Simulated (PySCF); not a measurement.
## Working out the ionisation energy of Rh

Rh [Kr] 4d8 5s1 (4F) → Rh⁺ [Kr] 4d8 (3F). Calculation: PySCF 2.14, in aug-cc-pwCVTZ-DK with one added diffuse shell each of s, p, d, f, g type (12s11p9d5f4g, 161 functions); scalar relativity by spin-free X2C-1e. Frozen: [Kr]. Energies in hartree (1 hartree = 27.21139 eV):

| part | Rh (lower) | Rh⁺ (upper) |
| --- | --- | --- |
| UHF | -4781.047673 | -4780.815720 |
| CCSD correlation | -0.257834 | -0.224415 |
| (T) | -0.012140 | -0.008479 |

Task: What does Hartree-Fock give?

Result: (-4780.815720) − (-4781.047673) = 0.231953 hartree = 6.312 eV.

Task: What do CCSD and CCSD(T) give?

Result: The CCSD correlation energies differ by 0.033419 hartree = 0.909 eV and the triples by 0.003661 hartree = 0.100 eV, so CCSD gives 7.221 eV and CCSD(T) 7.321 eV.

Measured between the centres of the two terms (NIST): 7.479 eV, so CCSD(T) (valence) is off by -0.158 eV.

What remains against the reference includes basis incompleteness, the frozen core and higher excitations.

Of two of the runs behind this (PySCF), the shorter needed 3.5 min of wall time and the longer 4 min, on 2 threads of Arm Neoverse V1. The hosts were shared, so the times are rough. Work shared with other runs, such as the integrals, isn't counted.
